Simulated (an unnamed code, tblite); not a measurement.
Removing and adding an electron: Cu(NCMe)(NH2) (C2H5CuN2). Total charge 0; singlet. Geometry: PBE-D4/def2-SVP. The unnamed code, gas phase; energy differences of separate SCF runs; the oxidised species was run as a doublet alone; the reduced species was run as a doublet alone.

Cartesian coordinates in Å:
```
Cu 1.244 1.217 0.097
N -0.088 0.006 -0.082
C -0.943 -0.796 -0.172
C -1.992 -1.791 -0.286
H -2.668 -1.557 -1.135
H -2.597 -1.824 0.644
H -1.556 -2.797 -0.452
N 2.541 2.488 0.197
H 2.571 2.955 1.116
H 3.488 2.100 0.072
```

The xTB rows come from tblite.

(1) Estimate orbital energies and vertical ionisation energies and electron affinities at: GFN1-xTB; GFN2-xTB; PBE-D4/def2-TZVP; PBE-D4/def2-TZVPD; r2SCAN-D4/def2-TZVP; r2SCAN-D4/def2-TZVPD; PBE0-D4/def2-TZVP; PBE0-D4/def2-TZVPD.

Answers

(1) 
| level | −HOMO (eV) | vertical IE (eV) | −LUMO (eV) | vertical EA (eV) | HOMO–LUMO gap (eV) | IE − EA (eV) | remarks |
| --- | --- | --- | --- | --- | --- | --- | --- |
| GFN1-xTB | 8.96 | 12.21 | 7.52 | 4.14 | 1.44 | 8.07 | – |
| GFN2-xTB | 8.20 | 11.78 | 6.96 | 3.34 | 1.24 | 8.44 | – |
| PBE-D4/def2-TZVP | 3.87 | 7.11 | 1.61 | – | 2.26 | – | – |
| PBE-D4/def2-TZVPD | 4.07 | – | 1.72 | -0.38 | 2.35 | – | HOMO above zero (-1 doublet) |
| r2SCAN-D4/def2-TZVP | 4.00 | 6.96 | 1.41 | – | 2.59 | – | – |
| r2SCAN-D4/def2-TZVPD | 4.16 | – | 1.51 | -0.47 | 2.66 | – | HOMO above zero (-1 doublet) |
| PBE0-D4/def2-TZVP | 4.89 | 6.94 | 0.72 | – | 4.17 | – | – |
| PBE0-D4/def2-TZVPD | 5.06 | – | 0.84 | -0.41 | 4.22 | – | HOMO above zero (-1 doublet) |

   A HOMO above zero means that the electron is unbound at that level or that self-interaction error raises the level; the energy of removing that electron tells which. Raw xTB energy differences between charge states are shifted by several eV; the methods need an empirical correction for them. A negative affinity means that the extra electron isn't bound; its size then hangs on the basis.

Timing (inputs of 10 atoms): wall time on Arm Neoverse V1. For example: PBE0-D4/def2-TZVP single point in the unnamed code (2 runs), 2.9 to 6.5 s each on 4 threads; PBE-D4/def2-TZVPD single point in the unnamed code (2 runs), 2.9 to 17 s each on 4 threads; r2SCAN-D4/def2-TZVPD single point in the unnamed code (2 runs), 5.5 to 39 s each on 4 threads. The hosts were shared with other jobs. The unnamed code was a development build.
